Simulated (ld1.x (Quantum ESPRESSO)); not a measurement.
# Logarithmic derivatives: Ru (Z = 44), ultrasoft

ld1.x (Quantum ESPRESSO) 7.5 input, shortened:

```
&input
   title='Ru', zed=44., rel=1, dft='BP', iswitch=3,
   config='[Kr] 4d7 5s0.5 5p0'
 /
 &inputp
   pseudotype=3, tm=.true., lloc=-1, rcloc=1.45,
   nlcc=.true., new_core_ps=.true., rcore=1.25
 /
6
5S  1  0   0.50   0.00  2.55  2.85  0.0
5S  1  0   0.00   0.40  2.55  2.85  0.0
5P  2  1   0.00   0.00  2.65  3.50  0.0
5P  2  1   0.00   0.80  2.65  3.50  0.0
4D  3  2   7.00   0.00  1.40  1.90  0.0
4D  3  2   0.00   1.45  1.40  1.90  0.0
 &test
   configts(1)='4d7 5s0.5 5p0'
 /
```

The phase is arctan(r·u′/u) with u = r·R(r), unwrapped; energies in Ry, scanned from -3 to 5 Ry. A pole is an energy at which the radial function vanishes at the test radius. The pseudo phase is shifted by a multiple of π to meet the all-electron one at the reference energy, and phase errors are pseudo minus all-electron; the curves can meet again beyond the range given. Levels narrower than the energy grid can be missing from the lists of poles.

```
channel  radius (bohr)  reference energy (Ry)  poles, all-electron  poles, pseudo  unbroken range about the reference energy with phases within 0.05 rad  phase error 1 Ry above the reference energy (rad)
      s           3.80                  -0.55          -0.05, 3.64    -0.05, 3.66                                                        the whole range                                             +0.000
      p           3.80                  -0.25           0.62, 4.49     0.61, 4.36                                                              below 2.1                                             -0.000
      d           3.80                  -0.65          -0.60, 1.93    -0.59, 1.94                                                           -0.7 to -0.6                                             +0.022
```

Note: ghost states, extra bound levels that the all-electron valence spectrum of the same l lacks: s at -327.2 eV, p at -58.9 eV (d not tested). A true bound ghost makes a file unfit for plane-wave use. Its overlap operator is not positive definite in a basis up to 400 Ry (lowest eigenvalue d -0.05), so the file is unfit for use: the generalised eigenproblem breaks down once the basis is large enough, and its test numbers describe a broken file.

Phases in the p channel:

```json
{"E (Ry)": "-3.00", "all-electron": "1.405", "pseudo": "1.405"}
{"E (Ry)": "-2.52", "all-electron": "1.386", "pseudo": "1.386"}
{"E (Ry)": "-2.04", "all-electron": "1.359", "pseudo": "1.359"}
{"E (Ry)": "-1.56", "all-electron": "1.316", "pseudo": "1.315"}
{"E (Ry)": "-1.08", "all-electron": "1.228", "pseudo": "1.228"}
{"E (Ry)": "-0.60", "all-electron": "0.940", "pseudo": "0.939"}
{"E (Ry)": "-0.12", "all-electron": "-0.870", "pseudo": "-0.870"}
{"E (Ry)": "0.36", "all-electron": "-1.479", "pseudo": "-1.479"}
{"E (Ry)": "0.84", "all-electron": "-1.628", "pseudo": "-1.628"}
{"E (Ry)": "1.32", "all-electron": "-1.741", "pseudo": "-1.739"}
{"E (Ry)": "1.80", "all-electron": "-1.941", "pseudo": "-1.928"}
{"E (Ry)": "2.28", "all-electron": "-3.006", "pseudo": "-2.859"}
{"E (Ry)": "2.76", "all-electron": "-4.338", "pseudo": "-4.306"}
{"E (Ry)": "3.24", "all-electron": "-4.556", "pseudo": "-4.550"}
{"E (Ry)": "3.72", "all-electron": "-4.640", "pseudo": "-4.641"}
{"E (Ry)": "4.20", "all-electron": "-4.689", "pseudo": "-4.696"}
{"E (Ry)": "4.68", "all-electron": "-4.727", "pseudo": "-4.744"}
```

Run time: the calculation behind this needed 1.7 s on one thread (processor not recorded).
